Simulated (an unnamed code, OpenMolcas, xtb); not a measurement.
# C3H3BN2 (SMILES CB(C#N)C#N): the dipole moment, rung by rung

C3H3BN2 has 9 atoms, charge 0, and is taken as a singlet. SMILES: `CB(C#N)C#N`. Geometry: relaxed at PBE0-D4/def2-TZVP.

Quantity: the dipole moment, in D. The values are calculated.

```json
{"level": "GFN1-xTB", "kind": "semi-empirical", "program": "xtb", "value (D)": "3.68"}
{"level": "HF/def2-SVP", "kind": "Hartree–Fock", "program": "OpenMolcas", "value (D)": "3.69"}
{"level": "SVWN5/def2-SVP", "kind": "LDA", "program": "OpenMolcas", "value (D)": "3.59"}
{"level": "PBE/def2-SVP", "kind": "GGA", "program": "OpenMolcas", "value (D)": "3.47"}
{"level": "revPBE/def2-SVP", "kind": "GGA", "program": "OpenMolcas", "value (D)": "3.45"}
{"level": "r2SCAN/def2-SVP", "kind": "meta-GGA", "program": "OpenMolcas", "value (D)": "3.60"}
{"level": "M06-2X/def2-SVP", "kind": "hybrid meta-GGA", "program": "OpenMolcas", "value (D)": "3.57"}
{"level": "PBE0/def2-SVP", "kind": "global hybrid", "program": "OpenMolcas", "value (D)": "3.57"}
{"level": "MP2/def2-SVP", "kind": "perturbation theory", "program": "unnamed code", "value (D)": "3.40", "CPU time": "13 s"}
```

The values span 3.40 to 3.69 D. Magnitudes only. CPU times are rough (shared hosts, several kinds of processor): they show what a rung costs within a factor of a few.

Hardware used for the timed runs behind this: one thread of Arm Neoverse V1 or Intel Xeon Platinum 8259CL (Skylake/Cascade Lake). The machines were shared, and the unnamed code was a development build.
